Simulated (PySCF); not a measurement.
CH₂O, triplet, geometry from GFN2-xTB (a higher spin typed on purpose: for a closed-shell molecule this is an excited state).

Here is a job for PySCF.
```python
from pyscf import gto, scf, mp

mol = gto.M(
    atom='''
C    -0.53139059    0.09875113    0.20377579
O     0.67582481   -0.13093537   -0.13337683
H    -1.28481427   -0.64171074   -0.11474272
H    -0.93344069    1.09668689   -0.04089743
''',
    basis='cc-pvdz',
    spin=2,
    verbose=4,
)

mf = scf.UHF(mol)
mf.kernel()

pt = mp.MP2(mf, frozen=2)
pt.kernel()
print('E(MP2) = %.10f' % pt.e_tot)
mf.analyze()
```

What is the computed number of basis functions (PySCF with MP2/cc-pVDZ)?

38

Estimate the MP2 correlation energy that MP2/cc-pVDZ returns for this input.

-0.2629 Eh

These values belong to the state on which the SCF converged, which isn't shown to be the lowest.
